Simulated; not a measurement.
Two members of one family (Series CuX(NCMe)), computed with an electronic-structure code in the gas phase. The two geometries come from different levels. Binding counts from free atoms in the multiplicity of their measured ground term, without zero-point energy. Names give formal oxidation states. A dash marks a value that wasn't run or was left out as unsound. The structures are stationary points that may keep the symmetry of their start. Remarks come from the PBE and PBE0 runs and from stability tests at other levels; not every state was tested. HOMO above LUMO (over both spins in singlets and doublets, within one spin in higher multiplets; at PBE or PBE0), or a gap under 0.15 eV within one spin, warns that the state may not be the lowest or that an electron is smeared out.

First: Cu(NCMe)(OH) (singlet, charge 0, r2SCAN-D4/def2-SVP geometry).

```xyz
9

Cu   -1.175   -0.596    1.732
N    -0.156   -0.089    0.356
C     0.504    0.240   -0.549
C     1.321    0.648   -1.671
H     2.340    0.886   -1.330
H     0.895    1.541   -2.155
H     1.382   -0.161   -2.416
O    -2.118   -1.076    3.143
H    -2.993   -1.394    2.889
```

| level | HOMO (eV) | LUMO (eV) | gap (eV) | vertical IE (eV) | vertical triplet (eV) | binding per atom (eV) |
| --- | --- | --- | --- | --- | --- | --- |
| r2SCAN-D4/def2-TZVP | -4.63 | -1.43 | 3.20 | 7.85 | 4.05 | 4.04 |
| B3LYP-D4/def2-TZVP | -5.57 | -0.98 | 4.59 | – | – | 4.00 |
| PBE0-D4/def2-SVP | -5.26 | -0.53 | 4.72 | – | – | 4.04 |
| PBE0-D4/def2-TZVP | -5.78 | -0.73 | 5.04 | 7.86 | 4.12 | 3.99 |
| ωB97X-V/def2-TZVP | -8.14 | 1.49 | 9.63 | – | – | 4.00 |

Metal–donor distances: 1 × N 1.79 Å, 1 × O 1.76 Å. Remarks: gap within one spin near zero at PBE or PBE0 (triplet).

Second: Cu(NCMe)(NH2) (singlet, charge 0, PBE-D4/def2-SVP geometry).

```
atom   x (Å)   y (Å)   z (Å)
 Cu1  -0.222   1.703  -0.295
  N2   0.079  -0.065  -0.062
  C3   0.252  -1.215   0.109
  C4   0.467  -2.633   0.328
  H5   1.279  -3.014  -0.325
  H6  -0.458  -3.204   0.108
  H7   0.749  -2.823   1.385
  N8  -0.452   3.480  -0.603
  H9  -1.419   3.715  -0.881
 H10  -0.276   4.056   0.235
```

Question: What does the change do? Estimate second minus first.

Answer: 
```csv
level,Δ HOMO (eV),Δ LUMO (eV),Δ gap (eV),Δ vertical IE (eV),Δ vertical triplet (eV),Δ binding per atom (eV)
r2SCAN-D4/def2-TZVP,0.63,0.02,-0.61,-0.89,-0.45,-0.16
B3LYP-D4/def2-TZVP,0.86,0.02,-0.84,–,–,-0.13
PBE0-D4/def2-SVP,0.81,0.00,-0.81,–,–,-0.14
PBE0-D4/def2-TZVP,0.89,0.01,-0.87,-0.92,-0.44,-0.14
ωB97X-V/def2-TZVP,0.95,0.00,-0.96,–,–,-0.14
```

Metal–donor distances: 2 × N 1.81 to 1.82 Å. Remarks: gap within one spin near zero at PBE or PBE0 (triplet).

Wall times: PBE0-D4/def2-SVP single point (2 runs, 9 to 10 atoms), 0.75 to 1.4 s each; B3LYP-D4/def2-TZVP single point (2 runs, 9 to 10 atoms), 1.4 to 2.8 s each; r2SCAN-D4/def2-TZVP single point (6 runs, 9 to 10 atoms), 1.6 to 20 s each; wB97X-V/def2-TZVP single point (2 runs, 9 to 10 atoms), 4.1 to 7.5 s each; PBE0-D4/def2-TZVP single point (6 runs, 9 to 10 atoms), 1.4 to 26 s each; PBE-D4/def2-SVP relaxation (10 atoms), 10 s; r2SCAN-D4/def2-SVP relaxation (9 atoms), 13 s. They ran on 4 threads of Arm Neoverse V1 or Intel Xeon 6975P-C. Launch command: `dft run in.yaml --threads 4 --pin off --events-out ev --progress --plain --max-ram 3916MiB`. The times give a sense of scale, and aren't a controlled comparison. The hosts were shared, so the times are rough. The program was a development build.
